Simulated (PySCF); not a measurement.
C₅H₁₂O₃Si.
Numbering: `[CH3:1][O:2][Si@@H:3]1[O:4][C@@H:5]([CH3:6])[C@@H:7]([CH3:8])[O:9]1`

Geometry (GFN2-xTB, Å), atoms numbered from 1 in this order:
```xyz
21
C5H12O3Si angstrom
C      3.783    0.317    0.675
O      2.434    0.570    0.917
Si     1.173   -0.151    0.230
O      0.526    0.703   -1.006
C     -0.873    0.723   -0.885
C     -1.471   -0.404   -1.716
C     -1.178    0.620    0.633
C     -2.499   -0.043    0.984
O     -0.111   -0.080    1.227
H      4.361    0.803    1.462
H      3.983   -0.756    0.687
H      4.081    0.718   -0.296
H      1.438   -1.532   -0.151
H     -1.223    1.688   -1.271
H     -1.181   -1.364   -1.297
H     -2.553   -0.329   -1.755
H     -1.075   -0.336   -2.726
H     -1.167    1.637    1.049
H     -2.501   -1.081    0.668
H     -3.322    0.486    0.510
H     -2.635   -0.015    2.062
```

NICS is the negative of the GIAO shielding at a point without a nucleus: at the ring centre (0) and 1 Å above and below it (1); zz is the component along the ring normal. Level: GIAO PBE0/pcSseg-1 (PySCF, non-relativistic, gas phase) on the GFN2-xTB geometry, one conformer.

Ring bond lengths (Å), with Mayer bond orders in brackets: Si3–O4 1.636 (0.98), O4–C5 1.405 (0.86), C5–C7 1.552 (0.98), C7–O9 1.407 (0.87), O9–Si3 1.627 (1.00).

Task: What do the NICS probes read (ppm)?

Result: 
| ring | type | NICS(0) | NICS(1), two faces | NICS(1)zz, two faces | rms pucker (Å) | centre to ring atoms, mean (Å) |
| --- | --- | --- | --- | --- | --- | --- |
| Si3–O4–C5–C7–O9 | 5-membered ring with 2 O and Si; formal bonds all single | -7.3 | -3.5 / -2.2 | -4.6 / -3.2 | 0.12 | 1.29 |

Task: What can be read from them?

Result: 
- Si3–O4–C5–C7–O9: mean NICS(1)zz -3.9 ppm, shielded. Si3, C5, C7 have four or more neighbours, so the value isn't read as a sign of a π ring current.

Task: What is the mean of the two in-plane components of NICS at the second NICS(1) probe listed for ring Si3–O4–C5–C7–O9, 1 Å off the ring?

Result: The isotropic value is a third of the trace: (3 × -2.2 − (-3.2))/2 = -1.7 ppm.

The PBE0/pcSseg-1 NMR shielding run behind this (21 atoms in its input) needed 40 s (wall time) on one thread of Arm Neoverse V1, with a peak memory of 0.91 GiB. The host was shared with other jobs.
